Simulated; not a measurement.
Gas-phase electronic energies from the program, PBE0-D4/def2-TZVP geometries. CCSD(T)/CBS is the MP2 limit (def2-TZVPP, def2-QZVPP) plus CCSD(T) − MP2 in def2-TZVPP, frozen cores. This one scheme is used for every species. def2 core potentials past Kr. For Te outer-core shells are correlated without core-valence functions, which leaves a few kJ/mol of doubt a bond. Each species was taken in one conformer, which may not be the lowest.

Reaction (ligand exchange at a B–C bond): `SCBCl` + H₂Te → `ClB[TeH]` + CH₃SH

```json
{"species": "`SCBCl`", "CCSD(T)/CBS(def2) energy (Eh)": "-922.83743"}
{"species": "H₂Te", "CCSD(T)/CBS(def2) energy (Eh)": "-268.91024"}
{"species": "`ClB[TeH]`", "CCSD(T)/CBS(def2) energy (Eh)": "-753.54186"}
{"species": "CH₃SH", "CCSD(T)/CBS(def2) energy (Eh)": "-438.22835"}
```

Question: Work out ΔE.

Answer: ΔE = (-753.54186) + (-438.22835) − (-922.83743) − (-268.91024) = -0.02254 Eh = -59.2 kJ/mol.

Largest T1 diagnostic among the species: 0.014.

At CCSD(T), def2-SVP lies +7.9 kJ/mol from the extrapolated value and def2-TZVPP +3.4 kJ/mol. From BLYP to BHLYP (50 % exact exchange), in def2-TZVPP and without D4, ΔE moves by +8.7 kJ/mol.

Wall-clock times of runs on species here (3 to 8 atoms): CCSD(T)/def2-SVP single point (4 runs), 0.2 to 3.8 s each; PBE0-D4/def2-TZVP vibrational analysis (4 runs), 1.5 s to 2.8 min each. They ran on 2 to 4 threads of various Arm Neoverse and Intel Xeon processors (where recorded). Some hosts were shared with other jobs. The program was a development build.
